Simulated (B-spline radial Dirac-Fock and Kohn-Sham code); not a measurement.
## Subshell cross sections of Tc⁵⁺, photon energy 265 eV

System: the Tc⁵⁺ ion, [Kr] 4d2.

Method: Dirac-Hartree-Slater photoionisation with all multipoles and Dirac-Fock thresholds. Computed with an atomic code on a B-spline grid. The asymmetry parameter β is from the dipole term alone. Kinetic energies are from the vacuum level. Open shells are spread statistically over j, without multiplet splitting.

The last column is dσ/dΩ = σ/(4π) · [1 + β P₂(cos θ)] at θ = 90° from the polarisation vector of linearly polarised light.

```
  subshell  electrons  binding (eV)  kinetic (eV)  σ (kb)     β  dσ/dΩ (kb/sr)
   N1 (4s)          2         150.9         114.1     115  1.99            ≈ 0
N2 (4p1/2)          2         118.2         146.8    95.9  1.17           3.15
N3 (4p3/2)          4         115.0         150.0     215  1.17           7.08
N4 (4d3/2)        0.8         71.25         193.8    55.7  0.89           2.45
N5 (4d5/2)        1.2         70.86         194.1    83.8  0.94           3.55
```

Branching ratios of the spin-orbit partners (statistical value in brackets): 4p 2.24 (2.00), 4d 1.51 (1.50).

Run: 11 s of CPU time on 1 thread of AMD EPYC 7571 (shared host), peak memory 0.35 GiB.
